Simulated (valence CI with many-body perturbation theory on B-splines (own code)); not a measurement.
**E1 transitions of Hs²⁵⁺**

Calculated by configuration interaction combined with many-body perturbation theory (CI+MBPT): five valence electrons over a frozen Dirac-Fock core [Xe] 4f14 5d10, a basis of 7 s, 7 p, 7 d, 7 f, 4 g, 2 h functions for each j, with the one-electron correlation potential Σ1 (screened to all orders), the two-electron term Σ2, the three-electron term Σ3, Breit, model QED; selected single and double excitations, second order for the rest, scaled by the run's own slope (own B-spline code, finite nucleus).

No measured levels were compared; by estimate terms of the open shell hold to a few per cent of their energy, and close levels can change places; configurations with another count of f electrons can be misplaced by thousands of cm⁻¹. Core correlation moves these levels by up to 14000 cm⁻¹, and in measured spectra 5 to 20 % of such shifts remained as error; rates that hang on mixing are uncertain with them. Among the levels kept, up to 360 cm⁻¹ of a level comes from second order outside the variational space, and about a tenth of that is noise between levels of different J, which matters for small intervals. The start configuration was taken from a lighter ion of the sequence.

Lines 101 to 150 of 152 in falling wavelength, among levels below 121360 cm⁻¹, chosen from the strongest by gf and those to the six lowest levels. Wavelengths and rates use the calculated energies, so an error of 2000 cm⁻¹ moves a line at 203.3 nm by 4.1 % and its rate by three times that or more. Electric multipoles are in the length gauge, E1 and E2 with the static RPA response of the core. Weak lines are less certain than strong ones. Lines between different terms over intervals too small for the method are left out, as are lines whose strength nearly cancels. The highest levels of a list are the least certain.

Levels are named by their leading jj configuration (3d3/2^4 stands for four electrons in 3d with j = 3/2), which in mixed levels can hold well under half, so a name can repeat and another be missing. Letters in brackets count levels of one name in rising energy.

| λ vac (nm) | Upper | Lower | A (s⁻¹) | S (a.u.) with core polarisation | S without |
| --- | --- | --- | --- | --- | --- |
| 203.3 | (5f5/2 5f7/2^2 6s^2) J=7/2 | (5f5/2^4 6s) J=5/2 | 3.27e+02 | 1.09e-05 | 1.63e-05 |
| 201.3 | (5f5/2^3 5f7/2 6s) J=13/2 [a] | (5f5/2^2 5f7/2 6s^2) J=11/2 [a] | 9.95e+01 | 5.61e-06 | 8.52e-06 |
| 201.3 | (5f5/2^4 6s) J=9/2 | (5f5/2^3 6s^2) J=9/2 | 2.04e+03 | 8.23e-05 | 1.21e-04 |
| 200.2 | (5f5/2^3 5f7/2 6s) J=5/2 [c] | (5f5/2^2 5f7/2 6s^2) J=3/2 [a] | 1.84e+03 | 4.37e-05 | 6.36e-05 |
| 194.8 | (5f5/2^3 5f7/2 6s) J=5/2 [d] | (5f5/2^2 5f7/2 6s^2) J=3/2 [a] | 2.00e+03 | 4.38e-05 | 6.35e-05 |
| 194.6 | (5f5/2^3 5f7/2 6s) J=11/2 [c] | (5f5/2^2 5f7/2 6s^2) J=13/2 | 2.82e+02 | 1.23e-05 | 1.70e-05 |
| 193.5 | (5f5/2^3 5f7/2 6s) J=5/2 [d] | (5f5/2^2 5f7/2 6s^2) J=5/2 [a] | 8.19e+03 | 1.76e-04 | 2.58e-04 |
| 191.8 | (5f5/2^5) J=5/2 | (5f5/2^4 6s) J=5/2 | 1.85e+04 | 3.87e-04 | 5.54e-04 |
| 188.4 | (5f5/2^3 5f7/2 6s) J=7/2 [a] | (5f5/2^3 6s^2) J=5/2 | 8.41e+00 | 2.22e-07 | 2.20e-07 |
| 188.1 | (5f5/2 5f7/2^2 6s^2) J=3/2 | (5f5/2^4 6s) J=5/2 | 1.58e+03 | 2.07e-05 | 3.04e-05 |
| 186.7 | (5f5/2^3 5f7/2 6s) J=7/2 [c] | (5f5/2^2 5f7/2 6s^2) J=9/2 [a] | 2.31e+03 | 5.95e-05 | 8.52e-05 |
| 182.6 | (5f5/2^3 5f7/2 6s) J=3/2 [c] | (5f5/2^2 5f7/2 6s^2) J=5/2 [a] | 7.21e+02 | 8.67e-06 | 1.20e-05 |
| 181.9 | (5f5/2^2 5f7/2 6s^2) J=9/2 [b] | (5f5/2^4 6s) J=7/2 | 8.58e-01 | 2.55e-08 | 2.53e-08 |
| 181.6 | (5f5/2^3 5f7/2 6s) J=3/2 [a] | (5f5/2^3 6s^2) J=5/2 | 6.16e+02 | 7.28e-06 | 1.07e-05 |
| 177.5 | (5f5/2^5) J=5/2 | (5f5/2^4 6s) J=3/2 | 2.33e+04 | 3.85e-04 | 5.65e-04 |
| 176.9 | (5f5/2^3 5f7/2 6s) J=9/2 [b] | (5f5/2^2 5f7/2 6s^2) J=11/2 [a] | 4.24e+00 | 1.16e-07 | 1.82e-07 |
| 174.4 | (5f5/2 5f7/2^2 6s^2) J=3/2 | (5f5/2^4 6s) J=3/2 | 1.12e+03 | 1.17e-05 | 1.71e-05 |
| 172.5 | (5f5/2^3 5f7/2 6s) J=5/2 [a] | (5f5/2^3 6s^2) J=5/2 | 1.81e+03 | 2.75e-05 | 4.04e-05 |
| 171.1 | (5f5/2^3 5f7/2 6s) J=11/2 [c] | (5f5/2^2 5f7/2 6s^2) J=9/2 [a] | 1.29e+04 | 3.81e-04 | 5.66e-04 |
| 167.3 | (5f5/2^3 5f7/2 6s) J=11/2 [b] | (5f5/2^2 5f7/2 6s^2) J=11/2 [a] | 5.58e+00 | 1.55e-07 | 2.49e-07 |
| 161.3 | (5f5/2 5f7/2^2 6s^2) J=9/2 | (5f5/2^4 6s) J=9/2 | 5.50e+02 | 1.14e-05 | 1.68e-05 |
| 159.8 | (5f5/2^3 5f7/2 6s) J=7/2 [b] | (5f5/2^3 6s^2) J=5/2 | 3.73e+02 | 6.01e-06 | 9.08e-06 |
| 155.1 | (5f5/2^3 5f7/2 6s) J=1/2 | (5f5/2^3 6s^2) J=3/2 | 5.30e+03 | 1.95e-05 | 2.89e-05 |
| 154.7 | (5f5/2^3 5f7/2 6s) J=5/2 [b] | (5f5/2^3 6s^2) J=5/2 | 2.42e+03 | 2.65e-05 | 3.85e-05 |
| 154.6 | (5f5/2 5f7/2^2 6s^2) J=7/2 | (5f5/2^4 6s) J=9/2 | 1.66e+02 | 2.42e-06 | 3.72e-06 |
| 151.3 | (5f5/2^3 5f7/2 6s) J=13/2 [b] | (5f5/2^2 5f7/2 6s^2) J=11/2 [a] | 1.15e+03 | 2.76e-05 | 3.99e-05 |
| 149.5 | (5f5/2 5f7/2^2 6s^2) J=11/2 | (5f5/2^4 6s) J=9/2 | 1.59e+02 | 3.14e-06 | 4.79e-06 |
| 143.2 | (5f5/2^3 5f7/2 6s) J=3/2 [a] | (5f5/2^3 6s^2) J=3/2 | 1.17e+04 | 6.79e-05 | 1.01e-04 |
| 138.4 | (5f5/2^3 5f7/2 6s) J=11/2 [c] | (5f5/2^2 5f7/2 6s^2) J=11/2 [a] | 7.10e+02 | 1.12e-05 | 1.65e-05 |
| 137.5 | (5f5/2^3 5f7/2 6s) J=5/2 [a] | (5f5/2^3 6s^2) J=3/2 | 1.55e+04 | 1.20e-04 | 1.76e-04 |
| 136.3 | (5f5/2^3 5f7/2 6s) J=7/2 [c] | (5f5/2^3 6s^2) J=5/2 | 1.05e+03 | 1.05e-05 | 1.37e-05 |
| 134.6 | (5f5/2 5f7/2^2 6s^2) J=9/2 | (5f5/2^4 6s) J=7/2 | 2.42e+02 | 2.91e-06 | 4.33e-06 |
| 134.2 | (5f5/2^3 5f7/2 6s) J=3/2 [b] | (5f5/2^3 6s^2) J=5/2 | 4.74e+04 | 2.26e-04 | 3.22e-04 |
| 129.8 | (5f5/2 5f7/2^2 6s^2) J=7/2 | (5f5/2^4 6s) J=7/2 | 3.74e+02 | 3.23e-06 | 4.73e-06 |
| 129.2 | (5f5/2^3 5f7/2 6s) J=5/2 [c] | (5f5/2^3 6s^2) J=5/2 | 8.73e+04 | 5.57e-04 | 8.20e-04 |
| 127.9 | (5f5/2^4 6s) J=1/2 | (5f5/2^3 6s^2) J=3/2 | 2.25e+03 | 4.66e-06 | 6.11e-06 |
| 126.9 | (5f5/2^3 5f7/2 6s) J=5/2 [d] | (5f5/2^3 6s^2) J=5/2 | 1.98e+03 | 1.20e-05 | 1.83e-05 |
| 126.4 | (5f5/2^3 5f7/2 6s) J=11/2 [a] | (5f5/2^3 6s^2) J=9/2 | 8.41e+01 | 1.01e-06 | 1.54e-06 |
| 125.9 | (5f5/2^3 5f7/2 6s) J=5/2 [b] | (5f5/2^3 6s^2) J=3/2 | 7.80e+01 | 4.61e-07 | 7.84e-07 |
| 125.0 | (5f5/2^5) J=5/2 | (5f5/2^4 6s) J=7/2 | 7.45e+03 | 4.31e-05 | 6.16e-05 |
| 122.1 | (5f5/2^3 5f7/2 6s) J=3/2 [c] | (5f5/2^3 6s^2) J=5/2 | 2.03e+03 | 7.29e-06 | 1.14e-05 |
| 120.3 | (5f5/2^3 5f7/2 6s) J=9/2 [a] | (5f5/2^3 6s^2) J=9/2 | 1.22e+04 | 1.05e-04 | 1.55e-04 |
| 112.0 | (5f5/2^3 5f7/2 6s) J=3/2 [b] | (5f5/2^3 6s^2) J=3/2 | 1.80e+04 | 4.99e-05 | 7.26e-05 |
| 109.9 | (5f5/2^3 5f7/2 6s) J=7/2 [a] | (5f5/2^3 6s^2) J=9/2 | 7.54e+02 | 3.95e-06 | 5.57e-06 |
| 108.5 | (5f5/2^3 5f7/2 6s) J=5/2 [c] | (5f5/2^3 6s^2) J=3/2 | 1.00e+02 | 3.78e-07 | 6.09e-07 |
| 106.9 | (5f5/2^3 5f7/2 6s) J=5/2 [d] | (5f5/2^3 6s^2) J=3/2 | 1.33e+05 | 4.82e-04 | 6.98e-04 |
| 103.5 | (5f5/2^3 5f7/2 6s) J=3/2 [c] | (5f5/2^3 6s^2) J=3/2 | 2.58e+04 | 5.64e-05 | 8.35e-05 |
| 99.55 | (5f5/2^3 5f7/2 6s) J=9/2 [b] | (5f5/2^3 6s^2) J=9/2 | 1.48e+02 | 7.23e-07 | 1.03e-06 |
| 99.47 | (5f5/2^3 5f7/2 6s) J=7/2 [b] | (5f5/2^3 6s^2) J=9/2 | 1.13e+02 | 4.40e-07 | 6.64e-07 |
| 96.43 | (5f5/2^3 5f7/2 6s) J=11/2 [b] | (5f5/2^3 6s^2) J=9/2 | 3.33e+03 | 1.77e-05 | 2.61e-05 |

Run time: the calculation behind this took 25 min of wall time on one thread of Intel Xeon at 2.3 GHz. The host was shared with other jobs.
